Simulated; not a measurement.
Computed with an electronic-structure code on PBE0-D4/def2-TZVP structures; ΔE is electronic, products minus reactants. CCSD(T)/CBS is the MP2 limit (def2-TZVPP, def2-QZVPP) plus CCSD(T) − MP2 in def2-TZVPP, frozen cores. This one scheme is used for every species. Functionals use def2-TZVPP. B3LYP here is the variant with VWN-RPA as its local correlation; programs differ in this. HSE06 is defined as in plane-wave codes. Each species was taken in one conformer, which may not be the lowest. Close contacts that the SMILES don't draw, and that count in the energies: H···B 1.34 Å in `BB[SiH2]O`.

Reaction (hydrogenolysis of the Si–O bond): `BB[SiH2]O` + H₂ → `BB[SiH3]` + H₂O

| level | ΔE (kJ/mol) | difference from CCSD(T)/CBS |
| --- | --- | --- |
| LDA (SPW92) | 115.8 | 36.9 |
| revPBE-D4 | 82.3 | 3.4 |
| BLYP-D4 | 65.7 | -13.2 |
| r2SCAN-D4 | 87.6 | 8.7 |
| B97M-V | 74.4 | -4.5 |
| PBE0-D4 | 77.9 | -1.0 |
| B3LYP-D4 | 60.7 | -18.2 |
| r2SCANh-D4 | 85.2 | 6.3 |
| r2SCAN0-D4 | 81.5 | 2.6 |
| HSE06-D4 | 77.6 | -1.3 |
| BHLYP-D4 | 47.0 | -31.9 |
| CAM-B3LYP-D4 | 62.0 | -16.9 |
| ωB97X-V | 65.0 | -13.9 |
| ωB97M-V | 80.5 | 1.6 |
| B2PLYP | 67.2 | -11.7 |
| PBE | 82.8 | 3.9 |
| revPBE | 69.2 | -9.7 |
| BLYP | 55.9 | -23.0 |
| PBE0 | 74.3 | -4.6 |
| B3LYP | 53.6 | -25.3 |
| r2SCANh | 84.2 | 5.3 |
| r2SCAN0 | 80.4 | 1.5 |
| HSE06 | 74.3 | -4.6 |
| BHLYP | 41.7 | -37.2 |
| CAM-B3LYP | 58.4 | -20.5 |
| LC-ωPBE | 72.1 | -6.8 |
| RPA@PBE/def2-TZVPP | 66.3 | -12.6 |
| HF/def2-SVP | -27.5 | -106.4 |
| MP2/def2-SVP | 69.0 | -9.9 |
| CCSD(T)/def2-SVP | 48.3 | -30.6 |
| HF/def2-TZVPP | -6.7 | -85.6 |
| MP2/def2-TZVPP | 94.9 | 16.0 |
| CCSD/def2-TZVPP | 58.4 | -20.5 |
| CCSD(T)/def2-TZVPP | 73.2 | -5.7 |
| HF/def2-QZVPP | -5.4 | -84.3 |
| MP2/def2-QZVPP | 98.6 | 19.7 |
| SCS-MP2/def2-QZVPP | 77.5 | -1.4 |
| HF/CBS(def2) | -5.2 | -84.1 |
| MP2/CBS(def2) | 100.5 | 21.6 |
| CCSD/CBS(def2) | 64.0 | -14.9 |
| CCSD(T)/CBS | 78.9 | 0 |

Largest T1 diagnostic among the species: 0.015.

From r2SCAN to r2SCAN0 (25 % exact exchange), in def2-TZVPP and without D4, ΔE moves by −6.3 kJ/mol. Leaving LDA and LC-ωPBE aside and taking each functional with its dispersion term where it has one, the values spread over 40.6 kJ/mol, from BHLYP-D4 to r2SCAN-D4. LDA lies +33.0 kJ/mol from PBE without D4. In def2-TZVPP, CCSD(T) changes the Hartree–Fock value by +79.9 kJ/mol (the triples alone add +14.8 kJ/mol) and MP2 changes it by +101.5 kJ/mol.

CCSD(T)/CBS has its own doubt, a few kJ/mol and more with outer-core shells, so smaller differences from it don't rank the levels.

Wall-clock times of runs on species here (2 to 10 atoms): CCSD(T)/def2-SVP single point (4 runs), 0.1 to 2.5 s each; BHLYP-D4/def2-TZVPP single point (4 runs), 0.1 to 3.1 s each; B3LYP-D4/def2-TZVPP single point (4 runs), 0.1 to 4.5 s each; r2SCAN0-D4/def2-TZVPP single point (4 runs), 0.15 to 4.6 s each; wB97M-V/def2-TZVPP single point (4 runs), 0.15 to 12 s each; PBE0-D4/def2-TZVP vibrational analysis (4 runs), 0.15 s to 1.9 min each. They ran on 2 threads of Arm Neoverse V2 or Intel Xeon Platinum 8581C (where recorded). Some hosts were shared with other jobs. The program was a development build.
